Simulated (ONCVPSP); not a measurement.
**aluminium (Al) ONCV: all-electron and pseudo phase curves**

* Element: Al
* Generator: ONCVPSP 4.0.1
* Type: optimised norm-conserving Vanderbilt (ONCV)
* Functional: BLYP
* Relativity: scalar-relativistic
* Frozen core: [Ne]
* Valence charge: 3
* Reference configuration: 3s2 3p1
* Partial waves: 3s: rc 1.55 bohr, ncon 3, nbas 7, qcut 4.5 1/bohr, 3 projectors, debl 1.6 Ha; 3p: rc 2.75 bohr, ncon 3, nbas 7, qcut 2.8 1/bohr, 2 projectors, debl 3.1 Ha; d scattering state at 0.04 Ha: rc 2.30 bohr, ncon 4, nbas 8, qcut 4 1/bohr, 1 projector
* Local potential: polynomial inside 1.25 bohr (lpopt 5, dvloc0 6 Ha)
* Core correction: Teter function, parameters optimised by the program

The phase is arctan(r·R′/R) of the radial function R(r), unwrapped; energies in Ha, scanned from -2 to 5 Ha. A pole is an energy at which the radial function vanishes at the test radius. The pseudo phase is shifted by a multiple of π to meet the all-electron one at the reference energy, and phase errors are pseudo minus all-electron; the curves can meet again beyond the range given. Levels narrower than the energy grid can be missing from the lists of poles.

Q: For each channel, where are the poles, and over which energies does the pseudopotential scatter like the atom?

A:

```
channel  radius (bohr)  reference energy (Ha)  poles, all-electron  poles, pseudo  unbroken range about the reference energy with phases within 0.05 rad  phase error 1 Ha above the reference energy (rad)
      s           1.57                  -0.28                 3.80           3.80                                                        the whole range                                             -0.000
      p           2.79                  -0.09           0.57, 3.45     0.56, 3.44                                                              below 1.5                                             -0.005
      d           2.33                   0.04           1.45, 4.96           1.52                                                              below 1.9                                             +0.011
```

Note: ghosts flagged at negative energy: s at -109.3 eV; no localised positive-energy state flagged. A true bound ghost makes a file unfit for plane-wave use.

Phases in the s channel:

```json
{"E (Ha)": "-1.98", "all-electron": "1.065", "pseudo": "1.065"}
{"E (Ha)": "-1.80", "all-electron": "1.020", "pseudo": "1.020"}
{"E (Ha)": "-1.62", "all-electron": "0.967", "pseudo": "0.967"}
{"E (Ha)": "-1.44", "all-electron": "0.903", "pseudo": "0.902"}
{"E (Ha)": "-1.26", "all-electron": "0.824", "pseudo": "0.824"}
{"E (Ha)": "-1.08", "all-electron": "0.726", "pseudo": "0.726"}
{"E (Ha)": "-0.90", "all-electron": "0.603", "pseudo": "0.603"}
{"E (Ha)": "-0.72", "all-electron": "0.448", "pseudo": "0.448"}
{"E (Ha)": "-0.54", "all-electron": "0.259", "pseudo": "0.259"}
{"E (Ha)": "-0.36", "all-electron": "0.037", "pseudo": "0.037"}
{"E (Ha)": "-0.18", "all-electron": "-0.199", "pseudo": "-0.200"}
{"E (Ha)": "0.00", "all-electron": "-0.428", "pseudo": "-0.428"}
{"E (Ha)": "0.18", "all-electron": "-0.628", "pseudo": "-0.628"}
{"E (Ha)": "0.36", "all-electron": "-0.793", "pseudo": "-0.793"}
{"E (Ha)": "0.54", "all-electron": "-0.925", "pseudo": "-0.925"}
{"E (Ha)": "0.72", "all-electron": "-1.030", "pseudo": "-1.030"}
{"E (Ha)": "0.90", "all-electron": "-1.114", "pseudo": "-1.114"}
{"E (Ha)": "1.08", "all-electron": "-1.182", "pseudo": "-1.182"}
{"E (Ha)": "1.26", "all-electron": "-1.238", "pseudo": "-1.238"}
{"E (Ha)": "1.44", "all-electron": "-1.284", "pseudo": "-1.285"}
{"E (Ha)": "1.62", "all-electron": "-1.324", "pseudo": "-1.324"}
{"E (Ha)": "1.80", "all-electron": "-1.358", "pseudo": "-1.358"}
{"E (Ha)": "1.98", "all-electron": "-1.388", "pseudo": "-1.388"}
{"E (Ha)": "2.16", "all-electron": "-1.414", "pseudo": "-1.414"}
{"E (Ha)": "2.34", "all-electron": "-1.437", "pseudo": "-1.438"}
{"E (Ha)": "2.52", "all-electron": "-1.458", "pseudo": "-1.459"}
{"E (Ha)": "2.70", "all-electron": "-1.478", "pseudo": "-1.478"}
{"E (Ha)": "2.88", "all-electron": "-1.495", "pseudo": "-1.495"}
{"E (Ha)": "3.06", "all-electron": "-1.512", "pseudo": "-1.512"}
{"E (Ha)": "3.24", "all-electron": "-1.527", "pseudo": "-1.527"}
{"E (Ha)": "3.42", "all-electron": "-1.542", "pseudo": "-1.542"}
{"E (Ha)": "3.60", "all-electron": "-1.556", "pseudo": "-1.556"}
{"E (Ha)": "3.78", "all-electron": "-1.569", "pseudo": "-1.569"}
{"E (Ha)": "3.96", "all-electron": "-1.582", "pseudo": "-1.582"}
{"E (Ha)": "4.14", "all-electron": "-1.595", "pseudo": "-1.595"}
{"E (Ha)": "4.32", "all-electron": "-1.608", "pseudo": "-1.608"}
{"E (Ha)": "4.50", "all-electron": "-1.620", "pseudo": "-1.620"}
{"E (Ha)": "4.68", "all-electron": "-1.633", "pseudo": "-1.633"}
{"E (Ha)": "4.86", "all-electron": "-1.646", "pseudo": "-1.646"}
```

The ONCVPSP run behind this took 4 s of wall time on one thread (processor not recorded).
